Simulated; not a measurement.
**Worked example: C3H7I + NH3 → C3H9N + HI**

Species: C3H7I (1-iodopropane) `CCCI`, singlet; NH3 (ammonia) `N`, singlet; C3H9N `CCCN`, singlet; HI (hydrogen iodide), singlet. The partners trade I for NH2: C–I and H–NH2 bonds give way to C–NH2 and H–I.

Shapes, held fixed at every level: PBE0-D4/def2-TZVP. Flexible molecules stand in one conformer, not always the lowest. Programs: an electronic-structure code. Electronic energies: no zero-point or thermal term.

At CCSD(T)/def2-TZVPP; 1 Eh = 2625.50 kJ/mol:

```
species  energy (Eh)
  C3H7I  -415.458076
    NH3   -56.475945
  C3H9N  -174.182789
     HI  -297.737430
```

Problem. Work out ΔE of the reaction at this level.

Solution. 
1. Products less reactants: (-174.182789) + (-297.737430) − [(-415.458076) + (-56.475945)] = 0.013802 Eh = +36.2 kJ/mol.

Other levels give +24.3 (HF/def2-TZVPP) to +45.9 kJ/mol (MP2/def2-TZVPP). No measured value is set beside it here. For atoms past krypton def2 sets carry core potentials with scalar relativity. Outer-core shells of I are correlated, in sets that cover them unevenly.

Time and hardware: 24 timed runs behind this (inputs of 2 to 13 atoms) took 0.35 s to 3 min of wall time each (median 2.2 s), on 1 to 4 threads of various AMD EPYC, Arm Neoverse and Intel Xeon processors (where recorded). Some hosts were shared with other jobs. The program was a development build.
